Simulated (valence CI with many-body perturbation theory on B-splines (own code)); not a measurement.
# Run record, Ds⁷⁰⁺

Calculated by relativistic CI+MBPT: four valence electrons over a frozen Dirac-Fock core [Kr], a basis of 3 s, 3 p, 2 d, 2 f functions for each j, with the one-electron correlation potential Σ1 (screened to all orders), the two-electron term Σ2, the three-electron term Σ3, Breit, model QED; selected single and double excitations, second order for the rest, scaled by the run's own slope (own B-spline code, finite nucleus).

Command, and the settings that its task file holds:

```sh
python run_cv.py task.json out
```

```
atom Ds  Z=110  mass_number=282  rms_radius_fm=6.0522
core [Kr]
valence 4d4
avg = 1
basis = S
breit = 1
cap = 10000
capref = 1200
cscale = 1
de = 0.0
dress = 0
eps = 2e-08
extrap = 1
h = 0.27
hh = 1
l2 = 3
lcore = 6
maxit = 60
n2 = 5
natural = 1
nlev = 20
nno = [0, 0, 0, 0, 0]
nroot = 26
nsp = [3, 3, 2, 2, 0]
pt2 = 1
qed = 1
rpa = 1
s1 = 1
s2 = 1
s3 = 1
screen = 1
tol = 2e-05
whole = 1
```

It took 24 s on 1 thread of Arm Neoverse V1, on a shared host.

Log. The first blocks belong to the next ion, which gives the ionisation energy. Fields: 2J, parity (1 odd), roots, reference size, generating configurations, candidates as configurations/state functions, variational space P, stored matrix elements, Davidson steps; e2 is the range of second-order energies in hartree. The first line gives the box (bohr), its intervals, the orbitals and the steps of their self-consistent field. Window is the range of levels sought, series limit the energy at which the first omitted orbital would enter, core excitation an estimate of the first excitation out of the core, left out the lowest levels not solved, and shifts from estimates the range by which levels moved from their first estimate, all in cm⁻¹.

```
rmax 2.1 intervals 55 orbitals 17 references ['4d4', '4d3 4f', '4d2 4f2', '4d 4f3', '4d3 5s'] scf 3 t 1.0
2J=3 par=0 roots 2 ref 43 generators 2 cand 132/290 P 129/275 nnz 0 it 0
2J=3 par=0 roots 2 ref 43 generators 5 cand 110/232 P 145/320 nnz 0 it 0
   second order: generators 9 cand 145/285 e2 -0.00000 -0.00000
reference levels 697, estimated 19, window 1981084 1/cm; series limit 25323143, core excitation 2476355
2J=0 par=0 roots 2 ref 26 generators 4 cand 166/284 P 193/328 nnz 0 it 0
2J=0 par=0 roots 2 ref 26 generators 8 cand 379/723 P 231/425 nnz 0 it 0
   second order: generators 8 cand 341/626 e2 -0.00000 -0.00000
2J=2 par=0 roots 2 ref 44 generators 3 cand 78/312 P 183/739 nnz 0 it 0
2J=2 par=0 roots 2 ref 44 generators 7 cand 404/1969 P 221/969 nnz 0 it 0
   second order: generators 8 cand 366/1739 e2 -0.00000 -0.00000
2J=8 par=0 roots 2 ref 85 generators 3 cand 51/321 P 190/985 nnz 0 it 0
2J=8 par=0 roots 2 ref 85 generators 8 cand 348/2840 P 217/1191 nnz 0 it 0
   second order: generators 10 cand 381/2955 e2 -0.00001 -0.00000
2J=4 par=0 roots 2 ref 78 generators 2 cand 56/357 P 203/1070 nnz 0 it 0
2J=4 par=0 roots 2 ref 78 generators 9 cand 411/2922 P 239/1354 nnz 0 it 4
   second order: generators 10 cand 375/2638 e2 -0.00000 -0.00000
2J=6 par=0 roots 2 ref 77 generators 3 cand 82/499 P 170/1042 nnz 0 it 0
2J=6 par=0 roots 2 ref 77 generators 6 cand 361/2989 P 210/1367 nnz 0 it 4
   second order: generators 9 cand 374/2954 e2 -0.00000 -0.00000
left out: unestimated 3465753, estimated 2330535, shifts from estimates 0 to 5
operators 2.3
```

The Davidson iterations converged. The settings are bad on purpose, so the numbers may not be properties of the ion.

The last digits are not significant, and no measured levels were compared; by estimate large intervals hold to a few tenths of a per cent, small ones and those within an open d or f shell to about a per cent. The list stops below the first excitations out of the core. Only levels of the ground parity were solved; by the run's estimate the other parity begins above the list, which can be wrong where configurations are misplaced.

```yaml
Valence_energy: -801.3324 hartree
Ionisation_energy: "5302.8 eV (NIST: 5300 ± 60 eV (theoretical))"
Reference_configurations_for_the_orbitals: 4d4, 4d3 4f, 4d2 4f2, 4d 4f3, 4d3 5s
Radial_orbitals: 17
Box_radius: 2.103 bohr
Largest_variational_space: 1367
Lowest_levels: (4d3/2^4) J=0 0, (4d3/2^3 4d5/2) J=1 1116000, (4d3/2^3 4d5/2) J=4 1185400, (4d3/2^3 4d5/2) J=2 1208800, (4d3/2^3 4d5/2) J=3 1223800 cm⁻¹
```

Levels are named by their leading jj configuration (3d3/2^4 stands for four electrons in 3d with j = 3/2), which in mixed levels can hold well under half, so a name can repeat and another be missing.
